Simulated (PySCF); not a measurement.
C4H16CuN4, charge +1, singlet, geometry from GFN2-xTB of the parent state (such geometries of metal compounds can be far from the true shape) (a state made from the parent by changing its charge); DF-B3LYP/6-31G in PySCF.

The PySCF input:
```python
from pyscf import gto, scf, dft

mol = gto.Mole()
mol.atom = '''
    Cu    0.00000000   -0.00000000   -0.00000000
    C     0.50924227    2.82251707    0.31848481
    C     1.75678233    2.26313967   -0.34536581
    N     1.88318899    0.85075420    0.06750223
    N    -0.62703332    1.96844581   -0.08240354
    H     0.35017150    3.86557784    0.02853921
    H     0.60718824    2.78206317    1.40574021
    H     2.63982099    2.84488570   -0.06400837
    H     1.65693386    2.29932378   -1.43259865
    H     2.19234726    0.81236032    1.04071425
    H     2.60239690    0.39202038   -0.49142067
    H    -0.86614233    2.16405180   -1.05644653
    H    -1.44685370    2.20137426    0.47771289
    C    -1.75573471   -2.26714323   -0.32375933
    C    -0.51028989   -2.81851352    0.35064033
    N     0.62725138   -1.96927918   -0.05687932
    N    -1.88340706   -0.84992084    0.07178062
    H    -2.63966092   -2.84549740   -0.03822717
    H    -1.65248308   -2.31633277   -1.41016337
    H    -0.35033156   -3.86496613    0.07369633
    H    -0.61163902   -2.76505418    1.43702180
    H     0.86940547   -2.17652214   -1.02775847
    H     1.44530955   -2.19547320    0.50854851
    H    -2.19561041   -0.79988998    1.04349074
    H    -2.60085275   -0.39792144   -0.49484073
'''
mol.basis = '6-31g'
mol.charge = 1
mol.verbose = 4
mol.build()

mf = dft.RKS(mol)
mf.xc = 'b3lyp'
mf = mf.density_fit(auxbasis='def2-universal-jkfit')
mf.kernel()
mf.analyze()
```

The log (banner, timings and long lists left out):

```
PySCF version 2.14.0

[INPUT] verbose = 4
[INPUT] num. atoms = 25
[INPUT] num. electrons = 96
[INPUT] charge = 1
[INPUT] spin (= nelec alpha-beta = 2S) = 0
[INPUT] symmetry False subgroup None
[INPUT] Mole.unit = angstrom
[INPUT] Symbol           X                Y                Z      unit          X                Y                Z       unit  Magmom
[...]
nuclear repulsion = 820.844254683458
number of shells = 83
number of NR pGTOs = 330
number of NR cGTOs = 131
basis = 6-31g
ecp = {}

******** <class 'pyscf.df.df_jk.DFRKS'> ********
method = DFRKS
initial guess = minao
damping factor = 0
level_shift factor = 0
DIIS = <class 'pyscf.scf.diis.CDIIS'>
diis_start_cycle = 1
diis_space = 8
diis_damp = 0
SCF conv_tol = 1e-09
SCF conv_tol_grad = None
SCF max_cycles = 50
direct_scf = False
XC library pyscf.dft.libxc version 7.1.2
    S. Lehtola, C. Steigemann, M. J. T. Oliveira, and M. A. L. Marques,  SoftwareX 7, 1–5 (2018)
XC functionals = b3lyp
    P. J. Stephens, F. J. Devlin, C. F. Chabalowski, and M. J. Frisch,  J. Phys. Chem. 98, 11623 (1994)
radial grids:
    Treutler-Ahlrichs [JCP 102, 346 (1995); DOI:10.1063/1.469408] (M4) radial grids

becke partition: Becke, JCP 88, 2547 (1988); DOI:10.1063/1.454033
pruning grids: <function nwchem_prune>
grids dens level: 3
symmetrized grids: False
atomic radii adjust function: <function treutler_atomic_radii_adjust>
small_rho_cutoff = 0
Set gradient conv threshold to 3.16228e-05
Initial guess from minao.
tot grids = 289648
******** <class 'pyscf.df.df.DF'> ********
auxbasis = def2-universal-jkfit
init E= -2021.72169020923
[...]
cycle= 1 E= -2020.75091597518  delta_E= 0.971  |g|= 1.64  |ddm|= 5.12
[...]
cycle= 2 E= -2020.03060680044  delta_E= 0.72  |g|= 2.96  |ddm|= 4.05
[...]
cycle= 3 E= -2021.06441052692  delta_E= -1.03  |g|= 0.136  |ddm|= 2.28
[...]
cycle= 4 E= -2021.06732002884  delta_E= -0.00291  |g|= 0.0701  |ddm|= 0.292
[...]
cycle= 5 E= -2021.06840738134  delta_E= -0.00109  |g|= 0.0244  |ddm|= 0.069
[...]
cycle= 6 E= -2021.06850037349  delta_E= -9.3e-05  |g|= 0.00581  |ddm|= 0.0586
[...]
cycle= 7 E= -2021.06850533985  delta_E= -4.97e-06  |g|= 0.00271  |ddm|= 0.00546
[...]
cycle= 8 E= -2021.06850644883  delta_E= -1.11e-06  |g|= 0.000584  |ddm|= 0.0037
[...]
cycle= 9 E= -2021.06850649446  delta_E= -4.56e-08  |g|= 6.35e-05  |ddm|= 0.000836
[...]
cycle= 10 E= -2021.06850649545  delta_E= -9.89e-10  |g|= 4.21e-06  |ddm|= 0.000157
[...]
Extra cycle  E= -2021.06850649551  delta_E= -6.37e-11  |g|= 4.72e-06  |ddm|= 4.51e-05
converged SCF energy = -2021.06850649551
**** SCF Summaries ****
Total Energy =                       -2021.068506495513702
Nuclear Repulsion Energy =             820.844254683458075
One-electron Energy =                -4424.382901739118097
Two-electron Energy =                 1582.470140560146547
Two-electron Coulomb Energy =         1705.086904976652249
DFT Exchange-Correlation Energy =     -122.616764416505603
HOMO-LUMO gap [eV] =                     2.626397951798180
**** MO energy ****
[...]
 ** Mulliken pop on meta-lowdin orthogonal AOs  **
 ** Mulliken pop  **
 ** Mulliken atomic charges  **
charge of    0Cu =      0.65325
charge of    1C =     -0.11436
charge of    2C =     -0.11436
charge of    3N =     -0.47957
charge of    4N =     -0.47957
charge of    5H =      0.11720
charge of    6H =      0.11881
charge of    7H =      0.11720
charge of    8H =      0.11880
charge of    9H =      0.22087
charge of   10H =      0.22374
charge of   11H =      0.22087
charge of   12H =      0.22374
charge of   13C =     -0.11436
charge of   14C =     -0.11436
charge of   15N =     -0.47957
charge of   16N =     -0.47957
charge of   17H =      0.11720
charge of   18H =      0.11880
charge of   19H =      0.11720
charge of   20H =      0.11881
charge of   21H =      0.22087
charge of   22H =      0.22374
charge of   23H =      0.22087
charge of   24H =      0.22374

WARN: System has nonzero charge 1; the dipole moment is origin-dependent.
Location of origin: [0. 0. 0.]

Dipole moment(X, Y, Z, Debye):  0.00002, -0.00001, -0.00006
```
